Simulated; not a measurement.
## Relaxing a trial structure of C3H6Mg

The starting geometry of this gas-phase singlet was optimised with GFN2-xTB.

```yaml
atoms:
  - { symbol: C, position_ang: [0.0882, 0.5668, -0.7686] }
  - { symbol: C, position_ang: [0.6230, -0.4421, -1.4637] }
  - { symbol: C, position_ang: [0.6472, 1.1281, 0.4525] }
  - { symbol: Mg, position_ang: [0.0480, -0.6274, 1.4667] }
  - { symbol: H, position_ang: [-0.1506, -2.2520, 1.3810] }
  - { symbol: H, position_ang: [1.7416, 1.1117, 0.4337] }
  - { symbol: H, position_ang: [0.2939, 2.1366, 0.6488] }
  - { symbol: H, position_ang: [-0.8500, 0.9999, -1.1192] }
  - { symbol: H, position_ang: [0.1798, -0.8089, -2.3744] }
  - { symbol: H, position_ang: [1.5827, -0.8637, -1.1791] }
```

Problem. Predict what it relaxes into with PBE0-D3(BJ)/def2-SVP.

Solution. New bonds form, giving a structure given below by its coordinates. Contacts that close: C1–Mg4 (2.53 → 2.29 Å), C2–Mg4 (2.99 → 2.41 Å).

The energy falls by 0.28 eV over 18 steps:

```json
{"step": "1", "E − E(last) (eV)": "0.276"}
{"step": "3", "E − E(last) (eV)": "0.065"}
{"step": "5", "E − E(last) (eV)": "0.026"}
{"step": "7", "E − E(last) (eV)": "0.010"}
{"step": "9", "E − E(last) (eV)": "0.004"}
{"step": "10", "E − E(last) (eV)": "0.000"}
{"step": "12", "E − E(last) (eV)": "0.000"}
{"step": "14", "E − E(last) (eV)": "0.000"}
{"step": "16", "E − E(last) (eV)": "0.000"}
{"step": "18", "E − E(last) (eV)": "0.000"}
```

Final geometry (Å):

```xyz
10

C     0.1514    0.6727   -0.8086
C     0.6056   -0.4696   -1.4493
C     0.6610    1.2207    0.4035
Mg    0.0950   -0.8752    0.8721
H    -0.1865   -2.2367    1.8408
H     1.7430    1.1215    0.5880
H     0.2222    2.1432    0.7885
H    -0.8169    1.0678   -1.1516
H     0.1017   -0.8572   -2.3355
H     1.6273   -0.8383   -1.2702
```

Frequencies at the end are all real (lowest 68 cm⁻¹). Run with an electronic-structure code, 35 s on 2 threads of Intel(R) Xeon(R) Platinum 8259CL CPU @ 2.50GHz (Skylake/Cascade Lake), with other jobs on the host.
